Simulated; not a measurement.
Task: The mean radii <r> (bohr) of the occupied orbitals of an atom or ion are listed with their occupations. Method: Dirac Kohn-Sham, PBE, spin-unpolarised, spherical densities, finite nucleus; Fermi nuclear charge, rms radius of each element as measured or else 0.836 A^(1/3) + 0.57 fm; computed with a radial shooting solver on a logarithmic mesh with Libxc functionals.

| orbital | occ. | <r> |
|---|---|---|
| 1s1/2 | 2 | 0.01240 |
| 2s1/2 | 2 | 0.05117 |
| 2p1/2 | 2 | 0.04100 |
| 2p3/2 | 4 | 0.05208 |
| 3s1/2 | 2 | 0.1336 |
| 3p1/2 | 2 | 0.1250 |
| 3p3/2 | 4 | 0.1448 |
| 3d3/2 | 4 | 0.1244 |
| 3d5/2 | 6 | 0.1301 |
| 4s1/2 | 2 | 0.2887 |
| 4p1/2 | 2 | 0.2858 |
| 4p3/2 | 4 | 0.3239 |
| 4d3/2 | 4 | 0.3182 |
| 4d5/2 | 6 | 0.3292 |
| 4f5/2 | 6 | 0.3131 |
| 4f7/2 | 8 | 0.3184 |
| 5s1/2 | 2 | 0.5899 |
| 5p1/2 | 2 | 0.6085 |
| 5p3/2 | 4 | 0.6884 |
| 5d3/2 | 4 | 0.7545 |
| 5d5/2 | 6 | 0.7813 |
| 6s1/2 | 2 | 1.258 |
| 6p1/2 | 2 | 1.369 |
| 6p3/2 | 2 | 1.564 |
| 5f5/2 | 6 | 1.044 |
| 5f7/2 | 2 | 1.067 |
| 6f5/2 | 2 | 3.426 |

Name the element and its charge. Open shells, if any, fill j = l - 1/2 first.

Result: Z = 98, californium, charge +4: Cf4+ in [Hg] 5f8 6p4 6f2. The 1s radius gives Z: for a bare nucleus <r> = (2 gamma + 1)/(2Z) with gamma = sqrt(1 - (Z/c)^2), 0.01223 bohr for Z = 98, and screening makes it slightly larger (0.01240 here). The occupations add up to 94, and the charge is Z minus that.

Run time: the run behind this took 0.17 s of wall time on one thread (processor not recorded).
